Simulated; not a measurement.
Reactions of C5H11Cl3Si, SMILES `CC(C)(C)C[Si](Cl)(Cl)Cl`.

Computed with an electronic-structure code on PBE0-D4/def2-TZVP structures; ΔE is electronic, products minus reactants. CCSD(T)/CBS is the MP2 limit (def2-TZVPP, def2-QZVPP) plus CCSD(T) − MP2 in def2-TZVPP, frozen cores. This one scheme is used for every species. DFT in def2-TZVPP. No spin–orbit coupling; open shells (•) take unrestricted orbitals. For Br outer-core shells are correlated without core-valence functions, which leaves a few kJ/mol of doubt a bond. Scalar relativity is left out up to krypton. Each species was taken in one conformer, which may not be the lowest.

```csv
reaction,PBE0-D4 (kJ/mol),PBE-D4 (kJ/mol),B2PLYP (kJ/mol),HF/CBS(def2) (kJ/mol),CCSD(T)/CBS(def2) (kJ/mol)
`CC(C)(C)C[Si](Cl)(Cl)Cl` → `C[Si](Cl)(Cl)Cl` + `C=C(C)C`,89,78,56,25,83
`CC(C)(C)C[Si](Cl)(Cl)Cl` + `C=CS` → `C=CS[Si](Cl)(Cl)Cl` + `CC(C)(C)C`,-53,-55,-54,-53,-52
`CC(C)(C)C[Si](Cl)(Cl)Cl` + HBr → `Cl[Si](Cl)(Cl)Br` + `CC(C)(C)C`,-80,-79,-88,-100,-81
`CC(C)(C)C[Si](Cl)(Cl)Cl` → `C[C](C)C`• + `[CH2][Si](Cl)(Cl)Cl`•,351,351,338,207,376
`CC(C)(C)C[Si](Cl)(Cl)Cl` + HCl → `Cl[Si](Cl)(Cl)Cl` + `CC(C)(C)C`,-85,-84,-95,-110,-85
`CC(C)(C)C[Si](Cl)(Cl)Cl` + CH₄ → `CC[Si](Cl)(Cl)Cl` + `CC(C)C`,6,6,-1,-19,10
`CC(C)(C)C[Si](Cl)(Cl)Cl` + H₂S → `CC(C)(C)CS` + `Cl[SiH](Cl)Cl`,53,52,46,36,53
`CC(C)(C)C[Si](Cl)(Cl)Cl` + `O[Si]O` → `CC(C)(C)O[Si]O` + `C[Si](Cl)(Cl)Cl`,14,12,7,-8,18
`CC(C)(C)C[Si](Cl)(Cl)Cl` + H₂ → `C[Si](Cl)(Cl)Cl` + `CC(C)C`,-71,-67,-85,-116,-65
`CC(C)(C)C[Si](Cl)(Cl)Cl` + H₂S → `S[Si](Cl)(Cl)Cl` + `CC(C)(C)C`,-56,-56,-61,-68,-53
```

Largest T1 diagnostic: 0.015, for `O[Si]O`.

Wall-clock times of runs on species here (2 to 20 atoms): PBE-D4/def2-TZVPP single point (22 runs), 0.1 to 15 s each on 2 to 4 threads, plus one NVIDIA H100 GPU for 5 of the runs; PBE0-D4/def2-TZVP vibrational analysis (17 runs), 0.15 s to 5.4 min each on 2 to 4 threads. They ran on various AMD EPYC, Arm Neoverse and Intel Xeon processors (where recorded). Some hosts and some GPUs were shared, so the times are rough. The program was a development build.
